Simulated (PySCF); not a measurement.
From one molecule to another.

First species: C4H6N2.
SMILES: `Cc1cc[nH]n1`

Second species: Hf(C5H4Br)Cl3, C5H4BrCl3Hf (singlet state).
SMILES: `[Cl][Hf+]1234([Cl])([Cl])<-[cH]5[cH]->1[cH]->2[c-]->3(Br)[cH]->45`

Levels: B3LYP/def2-SVPD for HOMO energy, LUMO energy, HOMO–LUMO gap and static isotropic polarisability; TDDFT B3LYP/def2-SVPD for lowest singlet excitation; TDA B3LYP/def2-SVPD for lowest triplet excitation (Tamm–Dancoff); ΔSCF B3LYP/def2-SVPD for vertical ionisation energy. Geometries: PBE0-D3(BJ)/def2-SVP. Each species is one conformer at its optimised geometry, gas phase (atoms past krypton carry core potentials, spin–orbit coupling is left out); the electronic structure was computed with PySCF and density fitting.

Values for the first species:

```
HOMO energy                              : -6.85 eV
LUMO energy                              : 0.19 eV
HOMO–LUMO gap                            : 7.04 eV
Lowest singlet excitation                : 6.44 eV
Lowest triplet excitation (Tamm–Dancoff) : 4.61 eV
Static isotropic polarisability          : 60.2 au
Vertical ionisation energy               : 9.16 eV
```

(1) Estimate the same properties for the second species, and the change in each.

## Answers

(1) 
```
                                property     first    second  second less first
                             HOMO energy  -6.85 eV  -7.49 eV           -0.64 eV
                             LUMO energy   0.19 eV  -2.16 eV           -2.35 eV
                           HOMO–LUMO gap   7.04 eV   5.33 eV           -1.71 eV
               lowest singlet excitation   6.44 eV   4.42 eV           -2.02 eV
lowest triplet excitation (Tamm–Dancoff)   4.61 eV   4.10 eV           -0.51 eV
         static isotropic polarisability   60.2 au  152.1 au           +91.9 au
              vertical ionisation energy   9.16 eV   9.24 eV           +0.08 eV
```

On the first: The 10 singlets span 6.44 to 7.58 eV, and their oscillator strengths add up to 0.18. The ΔSCF ionisation energy exceeds −ε(HOMO) by 2.31 eV with B3LYP.

On the second: The ΔSCF ionisation energy exceeds −ε(HOMO) by 1.75 eV with B3LYP. The polarisability is 22.54 Å³ as a volume (1 au = 0.148185 Å³). Atoms past krypton carry effective core potentials; spin–orbit coupling is left out.

Cost: of two timed runs behind this (TDDFT B3LYP/def2-SVPD; inputs of 12 to 14 atoms), the shorter took 1.9 min of wall time and the longer 17 min, on one thread of AMD EPYC (where recorded). Some hosts were shared with other jobs.
